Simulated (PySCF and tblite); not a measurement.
C7H7N, numbered as in [CH2:1]=[CH:2][c:3]1[cH:4][cH:5][cH:6][cH:7][n:8]1.

Free energies: CAM-B3LYP-D3(BJ)/def2-TZVP (IEF-PCM, chloroform) on PBE0-D3(BJ)/def2-SVP structures plus GFN2-xTB thermal terms, symmetry and mirror images included. Conformers within 3 kcal/mol (GFN2-xTB free energy) were kept, 8 at most. GIAO shieldings: wB97X-D/pcSseg-1 (IEF-PCM, chloroform). Shifts are against TMS (¹H), TMS (¹³C), NH3 (¹⁵N) at the same level; of two unlike H on one atom, a is the less shielded. Programs: PySCF with density fitting and tblite.

Torsions listed: C1–C2–C3–N8.

```tsv
conformer	shape	symmetry	E(GFN2) kcal/mol	E(DFT) kcal/mol
1	0°	Cs	0.00	0.00
2	180°	Cs	0.47	0.43
```

Problem. How much do the weights at 298.15 K and the averaged shift of H1a depend on how the conformers are weighted?

Solution. 
```csv
weighting,1 (%),2 (%),δ (ppm),rms dipole (D)
"DFT energy with thermal terms, symmetry and mirror images (full scheme)",65,35,7.07,2.62
DFT energy with symmetry and mirror images,68,32,7.10,2.61
bare DFT energy,68,32,7.10,2.61
GFN2-xTB energy with symmetry and mirror images,69,31,7.10,2.61
GFN2-xTB free energy,66,34,7.08,2.62
leading conformer alone,100,0,7.35,2.55
equal weights,50,50,6.96,2.65
```

The largest departure from the full scheme, 0.27 ppm, comes with: leading conformer alone.


¹⁵N shifts are against a computed isolated NH3 molecule, about 20 ppm from the liquid.

The calculation behind this (15 atoms in its input) took 2.5 min of wall time on one thread of Arm Neoverse V1. The host was shared, so the time is rough.
